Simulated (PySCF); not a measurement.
# Finite-field polarisability of Se²⁺ (selenium, charge +2)

[Ar] 3d10 4s2 4p2, high-spin 3P determinant. All numbers are calculated (PySCF 2.14, scalar relativity through the core potential, in aug-cc-pVQZ-PP with ECP10MDF (7s6p5d3f2g, 89 functions)). Frozen: 3s2 3p6 3d10. Energy changes in a uniform field (μhartree):

```csv
axis,F (au),HF,MP2,CCSD,CCSD(T)
x,0.0046,-101.638,-99.841,-99.551,-99.536
x,0.0092,-406.580,-399.396,-398.232,-398.173
y,0.0046,-101.131,-99.667,-99.403,-99.399
y,0.0092,-404.600,-398.747,-397.689,-397.675
```

By symmetry the remaining axis equals y.

Q: Derive α along x at CCSD(T) from the two fields.

A: With ΔE = −αF²/2 − γF⁴/24, α = −(16 ΔE(F) − ΔE(2F))/(6F²) = 9.408 bohr³.

Q: And the mean polarisability at each level?

A: The components xx, yy, zz at CCSD(T) are 9.408, 9.394, 9.394, the third axis being equal by symmetry to one of the two computed. Means: HF 9.574, MP2 9.425, CCSD 9.400, CCSD(T) 9.399 bohr³.
